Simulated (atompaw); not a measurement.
**Plane-wave convergence, PAW (atompaw) potential for manganese (Mn)**

```json
{"Element": "manganese (Mn)", "Generator": "atompaw 4.2.0.5", "Type": "PAW", "Functional": "PBE", "Relativity": "scalar-relativistic", "Frozen core": "[Ne]", "Valence charge": "15", "Reference configuration": "3s2 3p6 3d5 4s2 4p0", "Partial waves": "3s (bound): rc 1.10 bohr; 4s (bound): rc 1.70 bohr; 3p (bound): rc 1.35 bohr; 4p (bound, empty): rc 1.75 bohr; 3d (bound): rc 1.05 bohr; 3d channel at 0.5 Ry: rc 1.75 bohr", "Local potential": "bessel scheme, radius 1.30 bohr", "Core correction": "smooth core density matched at 1.40 bohr", "Augmentation charge": "sinc compensation charge, radius 1.45 bohr; PAW radius 1.75 bohr; waves and projectors: custom polynom vanderbiltortho"}
```

The pseudo-atom Hamiltonian at the reference potential is diagonalised in spherical Bessel functions j_l(qr) that vanish at 20 bohr, with q² up to the cutoff. All-electron valence levels (Ry): 3s -6.3120, 4s -0.3754, 3p -4.0125, 4p -0.1007, 3d -0.4977.

Question: How do the lowest levels (Ry) of each channel move with the cutoff, and are there ghosts?

Answer:

```
cutoff (Ry)     s #1     s #2     p #1     p #2     d #1    f #1  Σ f·Δε (mRy)
          8  -4.8489  -0.3218  -0.1752   0.0348   0.0523  0.1097       28807.1
         15  -6.0911  -0.3727  -2.3429  -0.0921   0.0430  0.1097       13168.0
         30  -6.3103  -0.3752  -3.9822  -0.1006  -0.1065  0.1097        2141.4
         45  -6.3112  -0.3754  -4.0105  -0.1007  -0.3264  0.1097         870.4
         60  -6.3119  -0.3754  -4.0113  -0.1007  -0.4621  0.1097         185.5
         90  -6.3120  -0.3754  -4.0124  -0.1007  -0.4955  0.1097          11.3
        140  -6.3120  -0.3754  -4.0125  -0.1007  -0.4973  0.1097           2.0
        200  -6.3120  -0.3754  -4.0125  -0.1007  -0.4976  0.1097           0.4
        400  -6.3120  -0.3754  -4.0125  -0.1007  -0.4977  0.1097           0.0
```

Result: no extra level below or beside the all-electron valence levels (s, p, d, f tested); 10 mRy is reached at 110 Ry and 1 mRy at 160 Ry.

Cost: the atompaw run behind this needed 6.6 s of wall time on one thread (processor not recorded).
